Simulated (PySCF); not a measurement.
H₂P, charge +1, singlet, at a GFN2-xTB geometry (a state made from the parent by changing its charge); MP2/6-31G* (PySCF).

Starting point, a job that works:

Here is a job for PySCF.
```python
from pyscf import gto, scf, mp

mol = gto.M(
    atom='''
P     0.002989   -0.000868    0.113616
H    -0.022211    1.044629   -0.844191
H    -0.022621   -1.031604   -0.860048
''',
    basis='6-31g*',
    charge=1,
    spin=0,
    verbose=4,
)

mf = scf.RHF(mol)
mf.kernel()

pt = mp.MP2(mf)
pt.kernel()
print('E(MP2) = %.10f' % pt.e_tot)
```

It converges to -341.59072 Eh.

Edit:
```diff
     atom='''
-P     0.002989   -0.000868    0.113616
-H    -0.022211    1.044629   -0.844191
-H    -0.022621   -1.031604   -0.860048
+P     0.00298876   -0.00086836    0.11361593
+H    -0.00457105    0.31278092   -0.17372605
+H    -0.02262082   -1.03160389   -0.86004835
 ''',
```

Problem. What happens when this is run?

Solution. Atom 2 was placed far too close to atom 1. The run ends without an error, but with the wrong result: -338.10910 Eh against -341.59072 Eh for the correct input (3.48 Eh). Signs: nuclear repulsion 24.61 Eh in place of 11.45 Eh; MP2 correlation energy -0.0929 Eh in place of -0.0858 Eh.

Edit:
```diff
 mf = scf.RHF(mol)
+mf.max_cycles = 200
+mf.conv_tol = 1e-2
 mf.kernel()
```

Problem. What happens when this is run?

Solution. mf.max_cycles is no attribute (max_cycle is), and conv_tol is loose. The run ends without an error, but with the wrong result: -341.59083 Eh against -341.59072 Eh for the correct input (-0.066 kcal/mol). Signs: MP2 correlation energy -0.0859 Eh in place of -0.0858 Eh.

Edit:
```diff
 ''',
-    basis='6-31g*',
+    basis='6-31*g',
     charge=1,
```

Problem. What happens when this is run?

Solution. The basis name is misspelt as 6-31*g. The program stops before any SCF cycle: `KeyError: '631*g'`.

Edit:
```diff
     atom='''
-P     0.002989   -0.000868    0.113616
-H    -0.022211    1.044629   -0.844191
-H    -0.022621   -1.031604   -0.860048
+P     0.00298876   -0.00086836    0.11361593
+H    -0.02262082   -1.03160389   -0.86004835
 ''',
```

Problem. What happens when this is run?

Solution. The line of atom 2 (H) was lost. The program stops before any SCF cycle: `RuntimeError: Electron number 15 and spin 0 are not consistent`.
